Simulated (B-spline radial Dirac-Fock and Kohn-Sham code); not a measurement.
Elastic and transport cross sections of radium for electrons

Model: relativistic (Dirac) partial waves in the static field of the Dirac-Fock atom with Furness-McCarthy exchange, without polarisation or absorption potentials. Program: a B-spline atomic structure program. Below a few hundred eV the neglected polarisation potential matters, most of all at small angles. σ_tr1 and σ_tr2 weight the cross section with 1 − P₁ and 1 − P₂ of cos θ; "backward" is the share scattered beyond 90°.

```
energy (eV)  σ (a₀²)  σ_tr1 (a₀²)  σ_tr2 (a₀²)  σ/σ_tr1  backward (%)
         50     55.7         25.5         18.3     2.19            24
       50.9     55.2         25.2         18.2     2.19            24
       56.4     52.0         23.6         18.0     2.21            24
       68.9     46.7         20.7         18.6     2.25            23
       70.4     46.2         20.4         18.7     2.26            22
       71.6     45.7         20.2         18.7     2.27            22
       72.2     45.5         20.1         18.8     2.27            22
        100     38.6         15.2         18.8     2.54            17
        107     37.4         14.1         18.3     2.65            15
        108     37.2         14.0         18.2     2.66            15
        128     34.6         11.4         16.4     3.03            12
        159     32.0         8.61         13.5     3.72           7.6
        193     30.4         6.83         11.2     4.45           5.5
        200     30.2         6.58         10.8     4.59           5.3
        205     30.0         6.41         10.6     4.67           5.1
        300     27.4         4.91         7.95     5.57           5.6
        301     27.4         4.90         7.93     5.58           5.7
        323     26.8         4.76         7.58     5.63           6.0
        500     22.8         4.05         5.55     5.61           7.6
        633        ?            ?            ?        ?             ?
        721     19.1         3.38         3.93     5.65           7.4
```

Problem. Fill in the row for 633 eV.

Solution. σ = 20.4 a₀², σ_tr1 = 3.63 a₀², σ_tr2 = 4.48 a₀², σ/σ_tr1 = 5.61, backward 7.6 %. The ratio σ/σ_tr1 is roughly the number of elastic collisions that randomise the direction.

Values without a named source are computed, but for edge energies of neutral atoms, which are taken from tables.
